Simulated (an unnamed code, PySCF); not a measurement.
C4H5NSi, SMILES N#CC1=CC[SiH2]1.

Geometry optimised at B3LYP-D3(BJ)/def2-SVP. The structure was generated by enumeration, and PubChem lists no compound with its InChIKey, so it may never have been made.

Vertical ionisation energy (IE) and electron affinity (EA) in eV. Rows of orbital energies are one-electron estimates. Where ΔSCF, EOM or ADC give a negative EA the extra electron is unbound and the value depends on the basis.

```json
[
 {"level": "−ε(HOMO), −ε(LUMO), HF/def2-TZVP (PySCF)", "IE": "10.37", "EA": "-2.18"},
 {"level": "−ε(HOMO), −ε(LUMO), PBE/def2-TZVP (PySCF)", "IE": "6.99", "EA": "2.64"},
 {"level": "ΔSCF, PBE0/def2-SVPD (unnamed code), final states of multiplicity 2 and 2", "IE": "10.02", "EA": "-0.10"},
 {"level": "ΔSCF, PBE/def2-SVPD (unnamed code), final states of multiplicity 2 and 2", "IE": "9.87", "EA": "-0.10"}
]
```

Question: What vertical singlet–triplet gap does ΔSCF give with PBE0/def2-SVPD (unnamed code) and with PBE/def2-SVPD (unnamed code)? (Estimate from the structure and the level; the computed values follow.)

Answer: 3.55 and 3.60 eV (triplet above singlet where positive).
